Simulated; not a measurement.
Reactions of AlGaH8Si2 (`[AlH2][SiH2][SiH2][GaH2]`).

Isolated molecules relaxed with PBE0-D4/def2-TZVP; ΔE leaves out vibrations. CCSD(T)/CBS is the MP2 limit (def2-TZVPP, def2-QZVPP) plus CCSD(T) − MP2 in def2-TZVPP, frozen cores. This one scheme is used for every species. DFT in def2-TZVPP. For Ga outer-core shells are correlated without core-valence functions, which leaves a few kJ/mol of doubt a bond. Scalar relativity is left out up to krypton. One conformer a species, not always the lowest. Close contacts that the SMILES don't draw, and that count in the energies: Al···F 2.01 Å in `FC[SiH2][NH][AlH2]`; Ga···O 2.21 Å in `OB[NH][GaH2]`; Al···Cl 2.52 Å in `C[SiH](Cl)[SiH2][AlH2]`; Ga···Cl 2.76 Å in `ClC[SiH2][GaH2]`.

```
                                                                                   reaction  PBE-D4 (eV)  MP2/CBS(def2) (eV)
                        `[AlH2][SiH2][SiH2][GaH2]` + PH₃ → `P[SiH2][GaH2]` + `[AlH2][SiH3]`         0.11                0.00
                  `[AlH2][SiH2][SiH2][GaH2]` + `C=N` → `C=[N][GaH2]` + `[AlH2][SiH2][SiH3]`         0.06               -0.06
     `[AlH2][SiH2][SiH2][GaH2]` + `N[SiH2]CF` → `FC[SiH2][NH][AlH2]` + `[SiH3][SiH2][GaH2]`        -0.94               -1.28
       `[AlH2][SiH2][SiH2][GaH2]` + `C=C(C)O` → `C/C(O)=[CH]/[GaH2]` + `[AlH2][SiH2][SiH3]`         0.18                0.02
              `[AlH2][SiH2][SiH2][GaH2]` + `CCNC` → `CC[N](C)[AlH2]` + `[SiH3][SiH2][GaH2]`        -0.65               -0.88
                  `[AlH2][SiH2][SiH2][GaH2]` + `SBS` → `[AlH2][S]BS` + `[SiH3][SiH2][GaH2]`        -0.78               -1.02
                 `[AlH2][SiH2][SiH2][GaH2]` + `NBO` → `OB[NH][GaH2]` + `[AlH2][SiH2][SiH3]`         0.11               -0.17
                  `[AlH2][SiH2][SiH2][GaH2]` + `NCS` → `NC[S][AlH2]` + `[SiH3][SiH2][GaH2]`        -0.93               -1.14
           `[AlH2][SiH2][SiH2][GaH2]` + `CC(C)N` → `CC(C)[NH][AlH2]` + `[SiH3][SiH2][GaH2]`        -0.70               -0.93
`[AlH2][SiH2][SiH2][GaH2]` + `C[SiH](Cl)CCl` → `C[SiH](Cl)[SiH2][AlH2]` + `ClC[SiH2][GaH2]`        -0.14               -0.10
```

Q: Give the CCSD(T)/CBS values in the same order. (Best estimate.)

A: The calculation gave: 0.03, -0.01, -1.22, 0.08, -0.80, -0.93, -0.13, -1.05, -0.86, -0.08 eV.

Largest T1 diagnostic: 0.017, for `C=[N][GaH2]`.

Wall times of runs on species here (4 to 15 atoms): PBE-D4/def2-TZVPP single point (25 runs), 0.7 to 7.5 s each on 2 to 4 threads; PBE0-D4/def2-TZVPP single point (25 runs), 0.65 to 6 s each on 2 to 4 threads; CCSD(T)/def2-QZVPP single point (4 runs), 3.9 to 21 s each on 2 threads, plus one NVIDIA H100 GPU for 2 of the runs; PBE0-D4/def2-TZVP relaxation (25 runs), 2.5 s to 3.2 min each on 2 to 4 threads; CCSD(T)/def2-TZVPP single point (25 runs), 1 s to 17 min each on 2 to 4 threads; PBE0-D4/def2-TZVP vibrational analysis (21 runs), 8.5 s to 4.3 min each on 2 to 4 threads. They ran on various Arm Neoverse and Intel Xeon processors (where recorded). Some hosts and some GPUs were shared with other jobs. The program was a development build.
